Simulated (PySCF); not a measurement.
Choosing a molecule for a target property.

Species are written as SMILES; each is one conformer at its optimised geometry, gas phase, non-relativistic unless stated. Electronic properties by PySCF.

Dipoles, sizes and rotational constants follow the conformer. The torsions of the flexible species, by atom-mapped SMILES:
- `[N:1]#[C:2][CH2:3][CH2:4][CH2:5][SiH2:6][SiH2:7][C:8]#[N:9]`: C2–C3–C4–C5 64°, C3–C4–C5–Si6 -179°, C4–C5–Si6–Si7 -178°, C5–Si6–Si7–C8 56°
- `[O:1]=[S:2](=[O:3])([Cl:4])[c:5]1[cH:6][cH:7][cH:8][c:9]([SiH3:10])[cH:11]1`: O1–S2–C5–C6 -21°
- `[CH3:1][CH2:2][CH2:3][C@@H:4]([F:5])[CH2:6][C:7]([F:8])=[C:9]([F:10])[F:11]`: C1–C2–C3–C4 179°, C2–C3–C4–F5 62°, C3–C4–C6–C7 68°, C4–C6–C7–F8 62°

The conformers of `CO[C@@H]1C[C@H](F)[SiH2]O1` and `O[SiH2]/C(=C\C(F)F)CCF` aren't listed.

Question: Wanted: HOMO energy below -8.6 eV (PBE0/pcSseg-1) and HOMO–LUMO gap above 8.2 eV (PBE0/pcSseg-1), at GFN2-xTB geometries. Which candidate meets both?
A. `CO[C@@H]1C[C@H](F)[SiH2]O1`
B. `O[SiH2]/C(=C\C(F)F)CCF`
C. `N#CCCC[SiH2][SiH2]C#N`
D. `C(F)(C[C@H](F)CCC)=C(F)F`
E. `O=S(=O)(Cl)C1=CC=CC([SiH3])=C1`
F. `c1cc[pH]c1`
G. `C[SiH3]`

Answer: G. Computed values:
```
                       species  HOMO energy  HOMO–LUMO gap
                       C[SiH3]     -9.18 eV       10.12 eV
         N#CCCC[SiH2][SiH2]C#N     -8.90 eV        8.08 eV
O=S(=O)(Cl)C1=CC=CC([SiH3])=C1     -8.35 eV        6.22 eV
        O[SiH2]/C(=C\C(F)F)CCF     -8.04 eV        7.08 eV
    CO[C@@H]1C[C@H](F)[SiH2]O1     -7.93 eV        8.35 eV
      C(F)(C[C@H](F)CCC)=C(F)F     -7.43 eV        7.86 eV
                    c1cc[pH]c1     -6.84 eV        5.66 eV
```

Cost: 7 timed runs behind this (PBE0/pcSseg-1 NMR shielding; inputs of 8 to 21 atoms) took 3.2 to 84 s of wall time each (median 43 s), on one thread of Arm Neoverse N1 or Arm Neoverse V1 (where recorded). Some hosts were shared, so the times are rough.
